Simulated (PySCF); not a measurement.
Br₂Sn, charge -1, doublet, at a GFN2-xTB geometry (such geometries of metal compounds can be far from the true shape) (a state made from the parent by changing its charge; the spin is typed, not shown lowest) (core potentials on Sn) (in this run its highest filled SCF level lies above zero, so its values depend strongly on the basis, on diffuse functions most of all). Base run: PBE/def2-SV(P) run with PySCF.

Here is a job for PySCF.
```python
from pyscf import gto, scf, dft

mol = gto.Mole()
mol.atom = '''
    Sn   -0.022441   -0.002041    0.974744
    Br    1.102044    1.796524   -0.667484
    Br   -1.069985   -1.793608   -0.725007
'''
mol.basis = 'def2-sv(p)'
mol.ecp = {'Sn': 'def2-sv(p)'}
mol.charge = -1
mol.spin = 1
mol.verbose = 4
mol.build()

mf = dft.UKS(mol)
mf.xc = 'pbe'
mf.kernel()
```

The base run was repeated with changes; each row names its change, and settings that it needs were set with it.

```
change                                                           ΔE vs base (eV)  <S^2>  SCF cycles        outcome
---------------------------------------------------------------  ---------------  -----  ----------  -------------
base                                                                        0.00  0.752          13      converged
charge = -2; multiplicity = 1                                               4.66  0.000          13      converged
reference = restricted open-shell                                           0.01  0.750          14      converged
charge = 1; multiplicity = 2; reference = restricted open-shell                -      -          50  not converged
charge = 0; multiplicity = 1                                                   ?  0.000          16      converged
charge = 0; multiplicity = 3                                                4.03  2.003          16      converged
charge = -1; multiplicity = 6                                                  -      -          18  not converged
charge = 0; multiplicity = 3; reference = restricted open-shell                -      -          23  not converged
charge = 1; multiplicity = 2                                                   -      -          28  not converged
charge = -1; multiplicity = 4                                               3.99  3.752          17      converged
```

**Question.** Fill in the missing entries.

**Answer.** 
- charge = 0; multiplicity = 1, ΔE vs base (eV): 1.50

Open shells are given as the SCF converged; they aren't shown to be the lowest states, and a large step between rows can be another state.

All states are at the same geometry, so the differences are vertical. Another spin state of an ion may lie lower. Anions depend strongly on diffuse functions, and one that lies above the neutral species isn't bound at this level. A row whose <S^2> is well above S(S+1) is a mixture of spin states.
